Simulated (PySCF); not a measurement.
Molfile (atoms numbered from 1):
```
C6H11FN2Si
     RDKit          3D

 21 21  0  0  0  0  0  0  0  0999 V2000
   -2.1896    0.5830    0.0729 C   0  0  0  0  0  0  0  0  0  0  0  0
   -1.0500   -0.4325    0.0491 C   0  0  0  0  0  0  0  0  0  0  0  0
   -1.3437   -1.5791   -0.9150 C   0  0  0  0  0  0  0  0  0  0  0  0
    0.1709    0.2280   -0.3524 N   0  0  0  0  0  0  0  0  0  0  0  0
    0.2335    0.8002   -1.5501 N   0  0  0  0  0  0  0  0  0  0  0  0
    1.4470    1.3094   -1.6240 C   0  0  0  0  0  0  0  0  0  0  0  0
    1.8528    1.9632   -2.7115 F   0  0  0  0  0  0  0  0  0  0  0  0
    2.1863    1.0702   -0.4670 C   0  0  0  0  0  0  0  0  0  0  0  0
    1.3191    0.3569    0.3492 C   0  0  0  0  0  0  0  0  0  0  0  0
    1.6186   -0.3117    2.0722 Si  0  0  0  0  0  4  0  0  0  0  0  0
   -2.3119    1.0119   -0.9181 H   0  0  0  0  0  0  0  0  0  0  0  0
   -1.9689    1.3842    0.7743 H   0  0  0  0  0  0  0  0  0  0  0  0
   -3.1163    0.1017    0.3722 H   0  0  0  0  0  0  0  0  0  0  0  0
   -0.8820   -0.8273    1.0572 H   0  0  0  0  0  0  0  0  0  0  0  0
   -2.2607   -2.0858   -0.6287 H   0  0  0  0  0  0  0  0  0  0  0  0
   -1.4522   -1.1852   -1.9219 H   0  0  0  0  0  0  0  0  0  0  0  0
   -0.5278   -2.2982   -0.9081 H   0  0  0  0  0  0  0  0  0  0  0  0
    3.1920    1.3668   -0.2569 H   0  0  0  0  0  0  0  0  0  0  0  0
    1.4493   -1.7684    2.0538 H   0  0  0  0  0  0  0  0  0  0  0  0
    0.6453    0.2859    2.9924 H   0  0  0  0  0  0  0  0  0  0  0  0
    2.9794    0.0437    2.4599 H   0  0  0  0  0  0  0  0  0  0  0  0
  1  2  1  0
  2  3  1  0
  2  4  1  0
  4  5  1  0
  5  6  2  0
  6  7  1  0
  6  8  1  0
  8  9  2  0
  9 10  1  0
  9  4  1  0
  1 11  1  0
  1 12  1  0
  1 13  1  0
  2 14  1  0
  3 15  1  0
  3 16  1  0
  3 17  1  0
  8 18  1  0
 10 19  1  0
 10 20  1  0
 10 21  1  0
M  END
```

PySCF 2.14 calculation with geometry from GFN2-xTB and GIAO PBE0/pcSseg-1 shieldings; equivalent nuclei averaged, no relativistic terms, a single conformation, no solvent model.

Chemical shifts δ = σref − σ; TMS for 13C (186.93 ppm), 1H (31.72 ppm), 29Si (349.16 ppm); 15N (267.73 ppm) vs NH3; CFCl3 for 19F (170.95 ppm), all at this level.

```tsv
atoms	nucleus	count	Hirshfeld charge	δ (ppm)
C8	13C	1	-0.12	104.7
H14	1H	1	0.05	?
F7	19F	1	-0.08	-140.5
N5	15N	1	-0.14	317.2
C2	13C	1	0.04	57.5
H11/H12/H13/H15/H16/H17	1H	6	0.04	?
C1/C3	13C	2	-0.12	25.4
H19/H20/H21	1H	3	-0.07	4.47
C6	13C	1	0.10	?
Si10	29Si	1	0.32	-89.9
C9	13C	1	-0.07	133.1
H18	1H	1	0.05	?
N4	15N	1	0.05	238.9
```

Fill in the missing shifts.

Results:


- C6: 173.9 ppm, aromatic carbon bearing fluorine; σ withdrawal by the attached heteroatom moves it downfield of the ring CH carbons
- H18: 5.97 ppm, hydrogen on an aromatic CH
- H14: 4.02 ppm, hydrogen on an sp3 CH bonded to N; its carbon carries N, hence the downfield position
- H11/H12/H13/H15/H16/H17: 1.58 ppm, hydrogen on a methyl carbon

Shifts are as computed. Against solution values, carbons near 30 ppm lie about +3 ppm off and those near 130 ppm about +5 ppm. Of 1211 compounds with measured shifts, 218 miss one by over three times the rms of a fit or turn the order of signals round; such compounds aren't used in these exercises. Unscaled 19F shifts against computed CFCl3 carry errors that often reach 10 to 50 ppm. Experimental scales use liquid or dissolved standards, which lie at an offset from isolated NH3 (liquid NH3: subtract about 20 ppm). Unscaled 15N shifts of sp2 nitrogen come out 20 to 40 ppm too high even then.

Time and hardware: the PBE0/pcSseg-1 NMR shielding run behind this (21 atoms in its input) took 55 s on one thread of Arm Neoverse V1, with a peak memory of 1.1 GiB. The host was shared with other jobs, which can slow a run.
